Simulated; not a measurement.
Values are calculated unless marked as measured or tabulated.
Dy+, 65 electrons, occupied as [Kr] 4d10 4f10.25 5s2 5p5.75 6s1 (fractional occupations, a model configuration). Code: a radial shooting solver on a logarithmic mesh with Libxc functionals. Model: Dirac Kohn-Sham, PBE, spin-unpolarised, spherical densities, finite nucleus; open shells are shared between the two j in proportion to 2j + 1; Fermi nuclear charge, rms radius 5.2218 fm.

X-ray form factor f0, the Fourier transform of the density (f0(0) = 65):

| sin(theta)/lambda (1/angstrom) | f0 (electrons) |
|---|---|
| 0.05 | 64.042 |
| 0.1 | 61.608 |
| 0.15 | 58.448 |
| 0.2 | 55.015 |
| 0.25 | 51.534 |
| 0.3 | 48.162 |
| 0.4 | 42.114 |
| 0.5 | 37.104 |
| 0.6 | 32.935 |
| 0.8 | 26.388 |
| 1 | 21.754 |
| 1.25 | 18.045 |
| 1.5 | 15.680 |
| 2 | 12.134 |

The run behind this needed 0.21 s on one thread (processor not recorded).
